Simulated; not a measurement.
Method: CAM-B3LYP/cc-pVTZ // PBE0-D3(BJ)/def2-TZVP run with an electronic-structure code.

Input:
```yaml
crystal:
  periodic: [false, false, false]
  atoms:
    - { symbol: C, position_ang: [0.6305, 0.539914, 0.004408] }
    - { symbol: O, position_ang: [-0.663916, 0.434934, -0.003051] }
    - { symbol: H, position_ang: [1.049988, -0.501196, 0.005119] }
    - { symbol: H, position_ang: [-1.016572, -0.473652, -0.006477] }
basis:
  gaussian: { orbitals: cc-pVTZ }
hamiltonian:
  xc: cam_b3lyp
```

Output:

```
WARN dft: RAYON_NUM_THREADS=2 ignored (pool sized by the plan → 2); use --threads N
Functional definition: CAM-B3LYP
451 factors; their error is unknown
108 factors; integrals over basis functions are off by at most 1.5e-5 eV
mean field evaluation 1: about -3111.2945 eV, gradient 3.4e1 eV
mean field evaluation 2: about -3110.8577 eV, gradient 3.9e1 eV
mean field evaluation 4: about -3113.2040 eV, gradient 1.1e0 eV
mean field evaluation 8: about -3113.1991 eV, gradient 3.0e-1 eV
mean field evaluation 16: about -3113.1992 eV, gradient 4.9e-5 eV
mean field -3113.19921176 eV, -114.4079608299 hartree, gradient 4.9e-5 eV, S^2 0.000000; 0 other end points of the search recorded, 0 dependent functions left out
reference -3113.19929429 eV, -114.4079638631 hartree; 8, 8 occupied and 80, 80 virtual orbitals, 451 factors
Total energy: -3113.19929429 eV, -114.4079638631 hartree
```
